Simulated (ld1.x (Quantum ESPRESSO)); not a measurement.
## How hard is this Th (Z = 90) RRKJ potential?

```json
{
 "Element": "Th (Z = 90)",
 "Generator": "ld1.x (Quantum ESPRESSO) 7.5",
 "Type": "norm-conserving RRKJ (Kleinman–Bylander form)",
 "Functional": "PBEsol",
 "Relativity": "scalar-relativistic",
 "Frozen core": "[Xe] 4f14 5d10 6s2",
 "Valence charge": "10",
 "Reference configuration": "5f0 6p6 6d2 7s2 7p0",
 "Partial waves": "6p (bound): rc 2.55 bohr; 6d (bound): rc 4.20 bohr; 5f (bound, empty): rc 1.35 bohr; 7s (bound): rc 3.00 bohr",
 "Local potential": "the s channel",
 "Core correction": "a·sin(br)/r model core inside 1.20 bohr",
 "rho0": "0.005"
}
```

The pseudo-atom Hamiltonian at the reference potential is diagonalised in spherical Bessel functions j_l(qr) that vanish at 20 bohr, with q² up to the cutoff. All-electron valence levels (Ry): 6p -1.7161, 7p -0.0903, 6d -0.2280, 5f -0.2821, 7s -0.3269.

Q: How do the lowest levels (Ry) of each channel move with the cutoff, and are there ghosts?

A:

| cutoff (Ry) | p #1 | p #2 | d #1 | f #1 | s #1 | s #2 | Σ f·Δε (mRy) |
| --- | --- | --- | --- | --- | --- | --- | --- |
| 8 | -1.6768 | -0.0711 | -0.2277 | 0.0964 | -0.3252 | 0.0022 | 240.1 |
| 12 | -1.6878 | -0.0717 | -0.2280 | 0.0964 | -0.3257 | 0.0021 | 172.3 |
| 18 | -1.7127 | -0.0721 | -0.2280 | 0.0964 | -0.3267 | 0.0020 | 20.7 |
| 21 | -1.7154 | -0.0721 | -0.2280 | 0.0964 | -0.3267 | 0.0020 | 4.8 |
| 30 | -1.7160 | -0.0721 | -0.2280 | 0.0962 | -0.3268 | 0.0020 | 0.8 |
| 40 | -1.7161 | -0.0721 | -0.2280 | 0.0950 | -0.3269 | 0.0020 | 0.1 |
| 400 | -1.7161 | -0.0721 | -0.2280 | -0.2822 | -0.3269 | 0.0020 | 0.0 |

Result: no extra level below or beside the all-electron valence levels (p, d, f, s tested); 10 mRy is reached at 21 Ry and 1 mRy at 30 Ry.

The cutoffs count occupied waves only; the empty 5f level needs 80 Ry at the loose tolerance. Its largest configuration-test error is -502 meV.

Time and hardware: the run behind this took 3 s of wall time on one thread (processor not recorded).
